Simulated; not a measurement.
Series Cu(acnac)L: binding per atom (eV) at several levels, gas phase, relaxed structures. Binding counts from free atoms in the multiplicity of their measured ground term, without zero-point energy. Names give formal oxidation states. The structures are stationary points that may keep the symmetry of their start. Remarks come from the PBE and PBE0 runs and from stability tests at other levels; not every state was tested.

| species | state | geometry | PBE-D4/def2-SVP | PBE-D4/def2-TZVP | r2SCAN-D4/def2-TZVP | PBE0-D4/def2-SVP | PBE0-D4/def2-TZVP | remarks |
| --- | --- | --- | --- | --- | --- | --- | --- | --- |
| Cu(acnac)(C2H2) (C7H10CuNO) | singlet | PBE-D4/def2-SVP | 4.63 | 4.55 | 4.42 | 4.49 | 4.41 | restricted SCF unstable in HF |
| Cu(acnac)(C2H4) (C7H12CuNO) | singlet | r2SCAN-D4/def2-SVP | 4.52 | 4.44 | 4.34 | 4.41 | 4.33 | restricted SCF unstable in HF |
| Cu(acnac)(C3H6) (C8H14CuNO) | singlet | PBE-D4/def2-SVP | 4.51 | 4.43 | 4.33 | 4.40 | 4.33 | – |
| Cu(acnac)(AsMe3) (C8H17AsCuNO) | singlet | PBE-D4/def2-SVP | 4.26 | 4.20 | 4.11 | 4.16 | 4.11 | – |

Time and hardware: 47 timed runs behind this (inputs of 20 to 29 atoms) took 3.9 s to 2.6 min of wall time each (median 24 s), on 4 threads of Arm Neoverse V1 or Arm Neoverse V2. The hosts were shared, and the program was a development build.
